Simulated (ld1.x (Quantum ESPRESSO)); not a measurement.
**titanium (Ti) TM: all-electron and pseudo phase curves**

titanium (Ti), norm-conserving Troullier–Martins (Kleinman–Bylander form), made with ld1.x (Quantum ESPRESSO) 7.5 (PBE, scalar-relativistic). Core [Ar], reference 3d2 4s2 4p0. Waves: 4s (bound): rc 2.55 bohr; 4p (bound, empty): rc 1.15 bohr; 3d (bound): rc 1.50 bohr. Local part: the d channel. Core correction: a·sin(br)/r model core, default radius (core density twice the valence density).

The phase is arctan(r·u′/u) with u = r·R(r), unwrapped; energies in Ry, scanned from -2 to 5 Ry. A pole is an energy at which the radial function vanishes at the test radius. The pseudo phase is shifted by a multiple of π to meet the all-electron one at the reference energy, and phase errors are pseudo minus all-electron; the curves can meet again beyond the range given. Levels narrower than the energy grid can be missing from the lists of poles.

Task: For each channel, where are the poles, and over which energies does the pseudopotential scatter like the atom?

Result:

```csv
channel,radius (bohr),reference energy (Ry),"poles, all-electron","poles, pseudo",unbroken range about the reference energy with phases within 0.05 rad,phase error 1 Ry above the reference energy (rad)
s,2.76,-0.33,1.89,"1.26, 3.54",below 0.8,-0.043
p,2.76,-0.11,2.76,2.76,the whole range,+0.001
d,2.76,-0.31,"-0.08, 4.11","-0.08, 4.32",below 1.4,+0.006
```

Note: ghost states, extra bound levels that the all-electron valence spectrum of the same l lacks: s at -189.5 eV, p at -38.4 eV. A true bound ghost makes a file unfit for plane-wave use. The 4p radius (1.15 bohr) lies inside the outermost node of the all-electron wave (1.39 bohr), which a nodeless pseudo-wave cannot match soundly.

Phases in the p channel:

```json
{"E (Ry)": "-2.00", "all-electron": "1.318", "pseudo": "1.319"}
{"E (Ry)": "-1.52", "all-electron": "1.269", "pseudo": "1.269"}
{"E (Ry)": "-1.04", "all-electron": "1.199", "pseudo": "1.199"}
{"E (Ry)": "-0.56", "all-electron": "1.075", "pseudo": "1.075"}
{"E (Ry)": "-0.08", "all-electron": "0.792", "pseudo": "0.792"}
{"E (Ry)": "0.40", "all-electron": "-0.027", "pseudo": "-0.026"}
{"E (Ry)": "0.88", "all-electron": "-0.961", "pseudo": "-0.960"}
{"E (Ry)": "1.36", "all-electron": "-1.297", "pseudo": "-1.296"}
{"E (Ry)": "1.84", "all-electron": "-1.439", "pseudo": "-1.438"}
{"E (Ry)": "2.32", "all-electron": "-1.519", "pseudo": "-1.519"}
{"E (Ry)": "2.80", "all-electron": "-1.575", "pseudo": "-1.575"}
{"E (Ry)": "3.28", "all-electron": "-1.621", "pseudo": "-1.621"}
{"E (Ry)": "3.76", "all-electron": "-1.666", "pseudo": "-1.665"}
{"E (Ry)": "4.24", "all-electron": "-1.716", "pseudo": "-1.715"}
{"E (Ry)": "4.72", "all-electron": "-1.783", "pseudo": "-1.783"}
```

Time and hardware: the run behind this took 1.4 s of wall time on one thread (processor not recorded).
